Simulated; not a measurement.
Calculated with an electronic-structure code (gas phase, PBE0-D4/def2-TZVP geometries, no zero-point term in ΔE). CCSD(T)/CBS adds triple-zeta CCSD(T) − MP2 to the extrapolated MP2 energy (def2 sets, frozen cores). This one scheme is used for every species. DFT in def2-TZVPP. Each species was taken in one conformer, which may not be the lowest.

Reaction (cleavage of the Si–Si bond): `C=C[SiH2][SiH2]C` + NH₃ → `C=C[SiH2]N` + `C[SiH3]`

`C=C[SiH2][SiH2]C`:

```xyz
15

C     1.298    2.129   -1.422
C     0.744    1.590   -0.339
Si   -0.964    0.845   -0.312
Si   -0.842   -1.475    0.006
C     0.141   -1.898    1.549
H     0.764    2.192   -2.366
H     2.306    2.534   -1.415
H     1.335    1.561    0.575
H    -1.756    1.442    0.803
H    -1.644    1.164   -1.599
H    -2.220   -2.037    0.109
H    -0.197   -2.089   -1.190
H     0.199   -2.980    1.688
H    -0.324   -1.466    2.438
H     1.160   -1.511    1.476
```

NH₃:

Cartesian coordinates in Å:
```
N 0.171 0.217 0.058
H -0.804 0.493 0.065
H 0.361 -0.178 -0.855
H 0.272 -0.532 0.732
```

`C=C[SiH2]N`:

Cartesian coordinates in Å:
```
C 1.699 -0.429 0.301
C 0.509 -0.853 0.716
Si -1.097 -0.103 0.135
N -0.928 1.183 -0.986
H 2.630 -0.872 0.645
H 1.790 0.389 -0.408
H 0.477 -1.677 1.428
H -1.829 0.417 1.322
H -1.908 -1.172 -0.510
H -0.696 1.013 -1.950
H -0.647 2.103 -0.692
```

`C[SiH3]`:

```xyz
8

C    -0.085    0.812   -0.555
Si    0.076   -0.727    0.497
H     0.891    1.275   -0.717
H    -0.733    1.546   -0.071
H    -0.513    0.572   -1.531
H     0.961   -1.725   -0.163
H    -1.255   -1.357    0.714
H     0.657   -0.397    1.826
```

CCSD(T)/CBS gives -48.4 kJ/mol.

(1) Another level gave -58.1 kJ/mol. Which?
A. PBE0/def2-TZVPP
B. r2SCAN-D4/def2-TZVPP
C. SCS-MP2/def2-TZVPP
D. PBE-D4/def2-TZVPP

Largest T1 diagnostic among the species: 0.012.

Answers

(1) C. SCS-MP2/def2-TZVPP -58.1, PBE-D4 -30.3, PBE0 -40.1, r2SCAN-D4 -44.9 kJ/mol.

In def2-TZVPP, CCSD(T) changes the Hartree–Fock value by +23.0 kJ/mol (the triples alone add +3.5 kJ/mol) and MP2 changes it by +17.2 kJ/mol. The D4 term adds +5.4 kJ/mol with B3LYP and +3.5 kJ/mol with PBE0; it sums over pairs of atoms, weighted by their polarisabilities, and B3LYP, whose exchange is more repulsive, gets the larger term. From PBE to PBE0 (25 % exact exchange), in def2-TZVPP and without D4, ΔE moves by −6.3 kJ/mol.

CCSD(T)/CBS has its own doubt, a few kJ/mol and more with outer-core shells, so smaller differences from it don't rank the levels.

B3LYP here is the variant with VWN-RPA as its local correlation; programs differ in this.

Wall-clock times of runs on species here (4 to 15 atoms): PBE0-D4/def2-TZVPP single point (4 runs), 0.46 to 6.5 s each; PBE-D4/def2-TZVPP single point (4 runs), 0.75 to 6 s each; r2SCAN-D4/def2-TZVPP single point (4 runs), 1.4 to 12 s each; PBE0-D4/def2-TZVP relaxation (4 runs), 2.4 to 64 s each; PBE0-D4/def2-TZVP vibrational analysis (3 runs), 7.5 s to 5.3 min each; CCSD(T)/def2-TZVPP single point (4 runs), 1.6 s to 3.6 min each. They ran on 2 to 4 threads of various AMD EPYC, Arm Neoverse and Intel Xeon processors (where recorded). Some hosts were shared with other jobs. The program was a development build.
